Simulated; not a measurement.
Isolated molecules relaxed with PBE0-D4/def2-TZVP; ΔE leaves out vibrations. CBS: MP2 limit from def2 TZ/QZ plus the TZ coupled-cluster correction, frozen cores. This one scheme is used for every species. Functionals use def2-TZVPP. B3LYP here is the variant with VWN-RPA as its local correlation; programs differ in this. Each species was taken in one conformer, which may not be the lowest. Close contacts that the SMILES don't draw, and that count in the energies: S···B 2.18 Å in `[SiH3][SiH2]BC=S`.

`[SiH3][SiH2]BC=S` + `OC=S` → `S=COC=S` + `B[SiH2][SiH3]`  (substitution at a C–B bond)

```
             level  ΔE (kJ/mol)
          B3LYP-D4         75.0
            B2PLYP         72.9
              PBE0         85.5
SCS-MP2/def2-TZVPP         70.7
```

Question: What does CCSD(T)/CBS give? (An estimate is asked.)

Answer: the program gave: +83.6 kJ/mol. The listed levels differ from it by -8.6, -10.7, 1.9, -12.9 kJ/mol.

Largest T1 diagnostic among the species: 0.020.

From PBE to PBE0 (25 % exact exchange), in def2-TZVPP and without D4, ΔE moves by −3.6 kJ/mol. In def2-TZVPP, CCSD(T) changes the Hartree–Fock value by +33.8 kJ/mol (the triples alone add +6.1 kJ/mol) and MP2 changes it by +39.3 kJ/mol. The D4 term adds +7.4 kJ/mol with B3LYP and +4.0 kJ/mol with PBE0; it sums over pairs of atoms, weighted by their polarisabilities, and B3LYP, whose exchange is more repulsive, gets the larger term.

CCSD(T)/CBS has its own doubt, a few kJ/mol and more with outer-core shells, so smaller differences from it don't rank the levels.

Wall-clock times of runs on species here (5 to 12 atoms): PBE0-D4/def2-TZVPP single point (4 runs), 1.3 to 3.6 s each on 2 to 4 threads; PBE0-D4/def2-TZVP vibrational analysis (3 runs), 22 s to 2.4 min each on 2 threads. They ran on various AMD EPYC, Arm Neoverse and Intel Xeon processors. The hosts were shared with other jobs. The program was a development build.
